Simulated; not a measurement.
# Two structures, one formula

The two ends of one reaction step of C₃H₆OSi, closed shell (PBE0-D4/def2-TZVP).

A:

| atom | x (Å) | y (Å) | z (Å) |
| --- | --- | --- | --- |
| H1 | 2.0882 | 0.0231 | 2.0590 |
| Si2 | 1.4218 | 0.3248 | 0.7729 |
| C3 | -0.3043 | -0.5581 | 0.8199 |
| C4 | -1.2442 | -0.4643 | -0.3134 |
| C5 | -0.9716 | 0.2205 | -1.4196 |
| O6 | -0.5944 | -1.1950 | 1.8119 |
| H7 | 1.2552 | 1.7940 | 0.6071 |
| H8 | 2.2371 | -0.1796 | -0.3648 |
| H9 | -2.1835 | -0.9964 | -0.1847 |
| H10 | -1.6724 | 0.2801 | -2.2439 |
| H11 | -0.0320 | 0.7509 | -1.5443 |

B:

H1  (0.827, -1.527, 1.950)
Si2  (1.425, 0.817, 0.615)
C3  (0.128, -0.382, 0.584)
C4  (-1.090, -0.207, -0.187)
C5  (-1.151, 0.277, -1.428)
O6  (0.007, -1.414, 1.459)
H7  (1.507, 1.706, -0.562)
H8  (2.709, 0.309, 1.163)
H9  (-2.002, -0.535, 0.310)
H10  (-2.103, 0.406, -1.929)
H11  (-0.257, 0.549, -1.976)
(Å)

Basis: def2-TZVPP; cores frozen in the correlated methods. B3LYP uses VWN-RPA correlation.

Question: Which structure is lower at CCSD(T), and by how much? (An estimate is asked for; the value comes from the calculation.)

Answer: The calculation gives: A, by 1.184 eV (electronic energy, against the other). By their contacts, A is C₃H₆OSi (C=CC(=O)[SiH3]) and B is C₃H₆OSi (C=CC(O)=[SiH2]).

All methods give the same order:

| method | E(B) − E(A) (eV) |
| --- | --- |
| SPW92 | 0.770 |
| PBE-D4 | 0.984 |
| BLYP-D4 | 1.094 |
| r2SCAN-D4 | 1.072 |
| B97M-V | 1.095 |
| PBE0-D4 | 1.095 |
| B3LYP-D4 | 1.175 |
| r2SCAN0-D4 | 1.145 |
| BHLYP-D4 | 1.336 |
| CAM-B3LYP-D4 | 1.289 |
| wB97X-V | 1.390 |
| wB97M-V | 1.263 |
| B2PLYP | 1.221 |
| PBE-QIDH | 1.198 |
| RPA on PBE | 1.224 |
| HF | 1.751 |
| MP2 | 1.184 |
| CCSD | 1.288 |
| CCSD(T) | 1.184 |

T1 diagnostic: at most 0.016. The restricted Hartree–Fock reference is unstable towards an unrestricted one at one or more of these structures.

For scale, one of the runs: CCSD(T)/def2-TZVPP, 250 basis functions, launched by `dft run in.yaml --threads 4 --pin off --events-out ev --progress --plain --max-ram 9574MiB`. The run took 98 s on 4 CPU threads of an Intel Xeon Platinum 8488C (shared host), with 5.4 GiB of host memory at its peak.
